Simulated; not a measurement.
Reaction (redistribution): `F[CH2][ZnH]` + `[CH3][GaH][Cl]` → `[CH3][Zn][CH2]F` + `[Cl][GaH2]`

Calculated with an electronic-structure code (gas phase, PBE0-D4/def2-TZVP geometries, no zero-point term in ΔE). CCSD(T)/CBS is the MP2 limit (def2-TZVPP, def2-QZVPP) plus CCSD(T) − MP2 in def2-TZVPP, frozen cores. DFT in def2-TZVPP. B3LYP here is the variant with VWN-RPA as its local correlation; programs differ in this. For Ga outer-core shells are correlated without core-valence functions, which leaves a few kJ/mol of doubt a bond. Scalar relativity is left out up to krypton. One conformer a species, not always the lowest.

`F[CH2][ZnH]`:

```xyz
6

F     1.420   -0.640    0.713
C     0.209    0.068    0.663
Zn   -0.520   -0.030   -1.166
H     0.418    1.095    0.983
H    -0.458   -0.373    1.411
H    -1.068   -0.121   -2.604
```

`[CH3][GaH][Cl]`:

Z-matrix (Å, degrees):
```
C
Ga 1 1.952
H 1 1.089 2 110.9
H 1 1.093 2 110.2 3 121.1
H 1 1.093 2 109.9 3 -120.7
Cl 2 2.160 1 116.2 3 2.5
H 2 1.560 1 130.1 3 -177.6
```

`[CH3][Zn][CH2]F`:

Cartesian coordinates in Å:
```
C 1.763 0.473 -0.738
Zn 0.009 0.000 -0.063
C -1.764 -0.477 0.656
F -1.731 -0.403 2.059
H 2.441 0.726 0.081
H 1.707 1.337 -1.406
H 2.205 -0.356 -1.297
H -2.071 -1.495 0.393
H -2.558 0.196 0.315
```

`[Cl][GaH2]`:

```xyz
4

Cl    1.904   -0.313    0.226
Ga   -0.202    0.033   -0.024
H    -1.128   -0.843    0.869
H    -0.574    1.123   -1.071
```

```
             level  ΔE (kJ/mol)  difference from CCSD(T)/CBS
         r2SCAN-D4         10.6                         -0.8
           PBE0-D4         11.6                          0.2
          B3LYP-D4         12.1                          0.7
           ωB97X-V         11.1                         -0.3
            B2PLYP          9.5                         -1.9
               PBE          8.2                         -3.2
            r2SCAN         10.2                         -1.2
             B3LYP          9.2                         -2.2
     HF/def2-TZVPP         15.4                          4.0
SCS-MP2/def2-TZVPP         10.5                         -0.9
   CCSD/def2-TZVPP         12.5                          1.1
CCSD(T)/def2-TZVPP         11.8                          0.4
     HF/def2-QZVPP         14.2                          2.8
SCS-MP2/def2-QZVPP          9.8                         -1.6
      HF/CBS(def2)         14.0                          2.6
    CCSD/CBS(def2)         12.1                          0.7
       CCSD(T)/CBS         11.4                            0
```

Largest T1 diagnostic among the species: 0.014.

In def2-TZVPP, CCSD(T) changes the Hartree–Fock value by −3.7 kJ/mol (the triples alone add −0.7 kJ/mol) and MP2 changes it by −5.8 kJ/mol.

CCSD(T)/CBS has its own doubt, a few kJ/mol and more with outer-core shells, so smaller differences from it don't rank the levels.

Wall times of runs on species here (4 to 9 atoms): PBE0-D4/def2-TZVPP single point (4 runs), 0.6 to 3 s each on 2 to 4 threads; B3LYP-D4/def2-TZVPP single point (4 runs), 0.8 to 4.4 s each on 2 to 4 threads; wB97X-V/def2-TZVPP single point (4 runs), 1.6 to 8 s each on 2 to 4 threads; MP2/def2-QZVPP single point, 15 s on 2 threads; PBE0-D4/def2-TZVP relaxation (4 runs), 2.7 to 21 s each on 2 to 4 threads; PBE0-D4/def2-TZVP vibrational analysis (3 runs), 6 to 74 s each on 2 to 4 threads. They ran on various Arm Neoverse and Intel Xeon processors (where recorded). Some hosts were shared with other jobs. The program was a development build.
